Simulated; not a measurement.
As2+, 31 electrons, occupied as [Ar] 3d10 4s2 4p0.75 5p0.25 (fractional occupations, a model configuration). Method: Dirac Kohn-Sham, B86b exchange with PBE correlation, spin-unpolarised, spherical densities, finite nucleus; open shells fill j = l - 1/2 first; Fermi nuclear charge, rms radius 4.0968 fm; computed with a radial shooting solver on a logarithmic mesh with Libxc functionals.

Normalised radial functions P(r) = r R(r) (large component), r in bohr:

r,3p3/2
0.002754,0.0030
0.003703,0.0054
0.004938,0.0093
0.006639,0.0163
0.008927,0.0283
0.012,0.0485
0.01614,0.0815
0.02169,0.1338
0.02917,0.2129
0.0389,0.3210
0.0523,0.4621
0.07032,0.6131
0.09454,0.7219
0.1271,0.7010
0.1709,0.4531
0.2298,-0.0556
0.3064,-0.6902
0.412,-1.2217
0.5539,-1.3662
0.7447,-1.0933
1.001,-0.6344
1.346,-0.2579
1.81,-0.0682
2.414,-0.0109
3.246,-0.0008
4.364,0.0000
5.867,0.0000
7.887,0.0000
10.6,0.0000
14.26,0.0000

3p3/2: eigenvalue -154.96 eV, 1 radial node at r = 0.224 bohr, <r> = 0.620 bohr, 90 % of the charge inside 0.951 bohr.

Time and hardware: the run behind this took 0.15 s of wall time on one thread (processor not recorded).
